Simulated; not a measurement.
Results of a calculation; reference values are marked as such.
Correlation energies from several functionals, in hartree. Species: Ge4+ [Ar] 3d10; Be [He] 2s2; Kr [Kr]; Si2+ [Ne] 3s2; Rg [Rn] 5f14 6d10 7s1. Level of theory: non-relativistic Kohn-Sham, PBE, spin-polarised, spherical densities, point nucleus (a radial shooting solver on a logarithmic mesh with Libxc functionals). Every spin shell is full or empty, so the densities are truly spherical. Functionals are evaluated on that one density, not self-consistently.

[
 {"functional": "PW92", "Ge4+": "-2.6717", "Be": "-0.22437", "Kr": "-3.2686", "Si2+": "-0.96769", "Rg": "-12.087"},
 {"functional": "VWN5", "Ge4+": "-2.6845", "Be": "-0.22511", "Kr": "-3.2833", "Si2+": "-0.97232", "Rg": "-12.133"},
 {"functional": "Wigner", "Ge4+": "-1.5131", "Be": "-0.18369", "Kr": "-1.9084", "Si2+": "-0.62339", "Rg": "-6.0209"},
 {"functional": "PBE", "Ge4+": "-1.4087", "Be": "-0.085423", "Kr": "-1.7639", "Si2+": "-0.43306", "Rg": "-7.3495"},
 {"functional": "PBEsol", "Ge4+": "-1.6082", "Be": "-0.10441", "Kr": "-2.0139", "Si2+": "-0.51358", "Rg": "-8.1628"},
 {"functional": "LYP", "Ge4+": "-1.4042", "Be": "-0.095138", "Kr": "-1.7493", "Si2+": "-0.49749", "Rg": "-6.1981"},
 {"functional": "PW91", "Ge4+": "-1.5327", "Be": "-0.094175", "Kr": "-1.9113", "Si2+": "-0.47981", "Rg": "-7.8488"},
 {"functional": "AM05", "Ge4+": "-2.4679", "Be": "-0.19651", "Kr": "-3.0206", "Si2+": "-0.87136", "Rg": "-11.469"},
 {"functional": "OP (B88)", "Ge4+": "-1.3753", "Be": "-0.099795", "Kr": "-1.6891", "Si2+": "-0.47894", "Rg": "-6.1180"},
 {"functional": "r2SCAN", "Ge4+": "-1.4093", "Be": "-0.083600", "Kr": "-1.7733", "Si2+": "-0.44158", "Rg": "-7.4001"},
 {"functional": "B95", "Ge4+": "-1.7066", "Be": "-0.092817", "Kr": "-2.1117", "Si2+": "-0.51736", "Rg": "-9.1889"},
 {"functional": "Tao-Mo", "Ge4+": "-1.3462", "Be": "-0.064375", "Kr": "-1.6852", "Si2+": "-0.39341", "Rg": "-7.2214"}
]

Timing: 5 timed runs behind this took 0.08 to 0.33 s of wall time each (median 0.15 s), on one thread (processor not recorded).
